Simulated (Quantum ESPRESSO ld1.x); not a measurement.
Values are calculated unless marked as measured or tabulated.
All-electron atom: Br VI in [Ar] 3d10 4s2. Level of theory: scalar-relativistic Kohn-Sham, LDA (Slater exchange, VWN5 correlation), spin-polarised, spherical densities, point nucleus (ld1.x of Quantum ESPRESSO 7.5).

Normalised radial functions P(r) = r R(r), r in bohr:

```
   r/bohr * 3s, o 3p, + 4s (the largest magnitude, 1.5, reaches the edge; | marks zero, & curves that meet)
 0.002393                             o+*
 0.002719                             o+ *
 0.003091                             o+ *
 0.003513                             o+ *
 0.003992                             o+ *
 0.004538                             o + *
 0.005157                             o + *
 0.005909                             o +  *
 0.006715                             o +  *
 0.007632                             o +   *
 0.008675                             |o+   *
 0.009859                             |o +   *
  0.01121                             |o +   *
  0.01274                             |o +    *
  0.01447                             | o+    *
  0.01645                             | o+    *
   0.0187                             | o+     *
  0.02125                             |  &     *
  0.02415                             |  &    *
  0.02745                             |  +o   *
   0.0312                             |  + o *
  0.03546                             | +   &
   0.0403                             | +  * o
  0.04581                             |+ *    o
  0.05206                             +*        o
  0.05917                            &|          o
  0.06725                         * + |           o
  0.07643                      *   +  |            o
  0.08757                   *     +   |             o
  0.09952                 *      +    |             o
   0.1131               *        +    |             o
   0.1286              *        +     |            o
   0.1461               *        +    |         o
   0.1661                 *       +   |      o
   0.1887                    *     +  |  o
   0.2145                         *  &|
   0.2438                      o      | +*
   0.2771                 o           |   +    *
   0.3149            o                |      +        *
    0.358       o                     |       +            *
   0.4068    o                        |        +               *
   0.4624   o                         |       +                  *
   0.5255   o                         |      +                   *
   0.5973     o                       |  +                     *
   0.6789        o                   +|                    *
   0.7716            o           +    |                *
   0.8769                o  +         |           *
   0.9967                +   o        |       *
    1.133             +         o     |    *
    1.298            +            o   |  *
    1.475            +              o |*
    1.676              +             o|*
    1.905                 +           &
    2.166                    +        &
    2.461                       +     &
    2.797                         +   &
    3.179                           + &
    3.613                            +&
    4.107                             &
    4.668                             &
```

3s: eigenvalue -308.05 eV, 2 radial nodes at r = 0.0551, 0.231 bohr, <r> = 0.552 bohr, 90 % of the charge inside 0.821 bohr. 3p: eigenvalue -244.01 eV, 1 radial node at r = 0.207 bohr, <r> = 0.563 bohr, 90 % of the charge inside 0.860 bohr. 4s: eigenvalue -81.543 eV, 3 radial nodes at r = 0.0548, 0.224, 0.666 bohr, <r> = 1.46 bohr, 90 % of the charge inside 2.11 bohr.

The run behind this took 0.72 s (wall time) on one thread (processor not recorded).
